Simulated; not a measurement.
Species: Bk3+. Configuration: [Rn] 5f5 7p3 (not the ground configuration).

Calculated with a radial shooting solver on a logarithmic mesh with Libxc functionals: non-relativistic Kohn-Sham, r2SCAN, spin-polarised, spherical densities, point nucleus; open shells are filled with parallel spins first (spin-orbit coupling, left out, can overturn this in heavy ions); meta-GGA in the generalised Kohn-Sham scheme; relativity is left out, which matters for an element this heavy.

Energy parts (hartree):
| part | energy |
|---|---|
| total | -29099.9348 |
| kinetic | 29094.5205 |
| electron-nucleus | -68840.5520 |
| Hartree | 11119.0817 |
| exchange-correlation | -472.9850 |

Orbitals (lengths in bohr, moments of r in powers of bohr; <r^-3> diverges for s and p1/2; r(max) is where P^2 peaks):
[
 {"orbital": "1s up", "occ.": "1", "eigenvalue (hartree)": "-4126.907", "r(max)": "0.01035", "<r^4>": "2.651e-07", "<r^-3>": "-", "<r^2>": "0.0003245"},
 {"orbital": "1s down", "occ.": "1", "eigenvalue (hartree)": "-4126.905", "r(max)": "0.01035", "<r^4>": "2.651e-07", "<r^-3>": "-", "<r^2>": "0.0003245"},
 {"orbital": "2s up", "occ.": "1", "eigenvalue (hartree)": "-726.6072", "r(max)": "0.05590", "<r^4>": "0.00004111", "<r^-3>": "-", "<r^2>": "0.004962"},
 {"orbital": "2s down", "occ.": "1", "eigenvalue (hartree)": "-726.6056", "r(max)": "0.05590", "<r^4>": "0.00004111", "<r^-3>": "-", "<r^2>": "0.004962"},
 {"orbital": "2p up", "occ.": "3", "eigenvalue (hartree)": "-704.0805", "r(max)": "0.04325", "<r^4>": "0.00002542", "<r^-3>": "33190", "<r^2>": "0.003639"},
 {"orbital": "2p down", "occ.": "3", "eigenvalue (hartree)": "-704.0783", "r(max)": "0.04325", "<r^4>": "0.00002542", "<r^-3>": "33190", "<r^2>": "0.003639"},
 {"orbital": "3s up", "occ.": "1", "eigenvalue (hartree)": "-188.4226", "r(max)": "0.1505", "<r^4>": "0.001299", "<r^-3>": "-", "<r^2>": "0.02963"},
 {"orbital": "3s down", "occ.": "1", "eigenvalue (hartree)": "-188.3634", "r(max)": "0.1505", "<r^4>": "0.001299", "<r^-3>": "-", "<r^2>": "0.02963"},
 {"orbital": "3p up", "occ.": "3", "eigenvalue (hartree)": "-177.3059", "r(max)": "0.1409", "<r^4>": "0.001122", "<r^-3>": "7615", "<r^2>": "0.02697"},
 {"orbital": "3p down", "occ.": "3", "eigenvalue (hartree)": "-177.2522", "r(max)": "0.1409", "<r^4>": "0.001121", "<r^-3>": "7617", "<r^2>": "0.02697"},
 {"orbital": "3d up", "occ.": "5", "eigenvalue (hartree)": "-156.5590", "r(max)": "0.1097", "<r^4>": "0.0007088", "<r^-3>": "1390", "<r^2>": "0.02032"},
 {"orbital": "3d down", "occ.": "5", "eigenvalue (hartree)": "-156.5212", "r(max)": "0.1097", "<r^4>": "0.0007085", "<r^-3>": "1391", "<r^2>": "0.02032"},
 {"orbital": "4s up", "occ.": "1", "eigenvalue (hartree)": "-50.73689", "r(max)": "0.3257", "<r^4>": "0.02398", "<r^-3>": "-", "<r^2>": "0.1302"},
 {"orbital": "4s down", "occ.": "1", "eigenvalue (hartree)": "-50.72825", "r(max)": "0.3257", "<r^4>": "0.02396", "<r^-3>": "-", "<r^2>": "0.1302"},
 {"orbital": "4p up", "occ.": "3", "eigenvalue (hartree)": "-45.48064", "r(max)": "0.3220", "<r^4>": "0.02442", "<r^-3>": "2025", "<r^2>": "0.1301"},
 {"orbital": "4p down", "occ.": "3", "eigenvalue (hartree)": "-45.46879", "r(max)": "0.3220", "<r^4>": "0.02439", "<r^-3>": "2024", "<r^2>": "0.1301"},
 {"orbital": "4d up", "occ.": "5", "eigenvalue (hartree)": "-35.67416", "r(max)": "0.3089", "<r^4>": "0.02473", "<r^-3>": "341.9", "<r^2>": "0.1276"},
 {"orbital": "4d down", "occ.": "5", "eigenvalue (hartree)": "-35.65422", "r(max)": "0.3090", "<r^4>": "0.02468", "<r^-3>": "341.7", "<r^2>": "0.1275"},
 {"orbital": "4f up", "occ.": "7", "eigenvalue (hartree)": "-22.06749", "r(max)": "0.2598", "<r^4>": "0.02338", "<r^-3>": "90.60", "<r^2>": "0.1163"},
 {"orbital": "4f down", "occ.": "7", "eigenvalue (hartree)": "-22.02690", "r(max)": "0.2600", "<r^4>": "0.02329", "<r^-3>": "90.55", "<r^2>": "0.1162"},
 {"orbital": "5s up", "occ.": "1", "eigenvalue (hartree)": "-12.91553", "r(max)": "0.6607", "<r^4>": "0.3940", "<r^-3>": "-", "<r^2>": "0.5329"},
 {"orbital": "5s down", "occ.": "1", "eigenvalue (hartree)": "-12.73763", "r(max)": "0.6590", "<r^4>": "0.3899", "<r^-3>": "-", "<r^2>": "0.5298"},
 {"orbital": "5p up", "occ.": "3", "eigenvalue (hartree)": "-10.78975", "r(max)": "0.6775", "<r^4>": "0.4643", "<r^-3>": "504.2", "<r^2>": "0.5739"},
 {"orbital": "5p down", "occ.": "3", "eigenvalue (hartree)": "-10.60378", "r(max)": "0.6756", "<r^4>": "0.4598", "<r^-3>": "509.9", "<r^2>": "0.5706"},
 {"orbital": "5d up", "occ.": "5", "eigenvalue (hartree)": "-7.02183", "r(max)": "0.7173", "<r^4>": "0.6950", "<r^-3>": "73.58", "<r^2>": "0.6870"},
 {"orbital": "5d down", "occ.": "5", "eigenvalue (hartree)": "-6.82274", "r(max)": "0.7150", "<r^4>": "0.6941", "<r^-3>": "74.43", "<r^2>": "0.6845"},
 {"orbital": "5f up", "occ.": "5", "eigenvalue (hartree)": "-2.54016", "r(max)": "0.8263", "<r^4>": "2.127", "<r^-3>": "12.62", "<r^2>": "1.122"},
 {"orbital": "5f down", "occ.": "0", "eigenvalue (hartree)": "-2.34322", "r(max)": "0.8247", "<r^4>": "2.304", "<r^-3>": "12.53", "<r^2>": "1.155"},
 {"orbital": "6s up", "occ.": "1", "eigenvalue (hartree)": "-3.14687", "r(max)": "1.356", "<r^4>": "7.409", "<r^-3>": "-", "<r^2>": "2.307"},
 {"orbital": "6s down", "occ.": "1", "eigenvalue (hartree)": "-3.05219", "r(max)": "1.373", "<r^4>": "7.990", "<r^-3>": "-", "<r^2>": "2.401"},
 {"orbital": "6p up", "occ.": "3", "eigenvalue (hartree)": "-2.45915", "r(max)": "1.450", "<r^4>": "10.64", "<r^-3>": "103.9", "<r^2>": "2.732"},
 {"orbital": "6p down", "occ.": "3", "eigenvalue (hartree)": "-2.38651", "r(max)": "1.472", "<r^4>": "11.13", "<r^-3>": "96.32", "<r^2>": "2.817"},
 {"orbital": "7p up", "occ.": "3", "eigenvalue (hartree)": "-0.85510", "r(max)": "3.221", "<r^4>": "216.3", "<r^-3>": "20.17", "<r^2>": "12.69"}
]

The highest occupied level is 7p up at -23.268 eV. The configuration is held as typed, so some empty levels lie below it. The density falls to 0.001 e/bohr^3 at r = 4.97 bohr. The spin density at the nucleus is 2.048 e/bohr^3 (1s -0.152, 2s -0.343, 3s -1.771, 4s 1.265, 5s -5.945, 6s 8.994). Virial ratio -V/T = 2.00019. Summed over all electrons, <r^2> = 80.78 bohr^2, which gives a Langevin (diamagnetic) susceptibility term of -64 x 10^-6 cm^3/mol.

Timing: the calculation behind this needed 0.31 s of wall time on one thread (processor not recorded).
